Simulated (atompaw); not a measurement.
cerium: PAW (atompaw) pseudisation with PBEsol, scalar-relativistic reference atom.

- Element: Ce
- Generator: atompaw 4.2.0.5
- Type: PAW
- Functional: PBEsol
- Relativity: scalar-relativistic
- Frozen core: [Kr] 4d10
- Valence charge: 12
- Reference configuration: 4f1 5s2 5p6 5d1 6s1.5 6p0.5
- Partial waves: 5s (bound): rc 2.85 bohr; 6s (bound): rc 3.00 bohr; 5p (bound): rc 3.00 bohr; 6p (bound): rc 3.00 bohr; 5d (bound): rc 3.00 bohr; 5d channel at 0.5 Ry: rc 3.00 bohr; 4f (bound): rc 1.30 bohr; 4f channel at -0.1 Ry: rc 1.30 bohr
- Local potential: bessel scheme, radius 2.40 bohr
- Core correction: smooth core density matched at 2.35 bohr
- Augmentation charge: sinc compensation charge, radius 2.45 bohr; PAW radius 3.00 bohr; waves and projectors: custom rrkj gramschmidtortho

Problem. Does this generation succeed?

Solution. No. atompaw 4.2.0.5 stopped with "atompaw: The overlap operator has at least one negative eigenvalue!": the overlap operator built from these waves and projectors is not positive definite.

The atompaw run behind this lasted 37 s of wall time on one thread (processor not recorded).
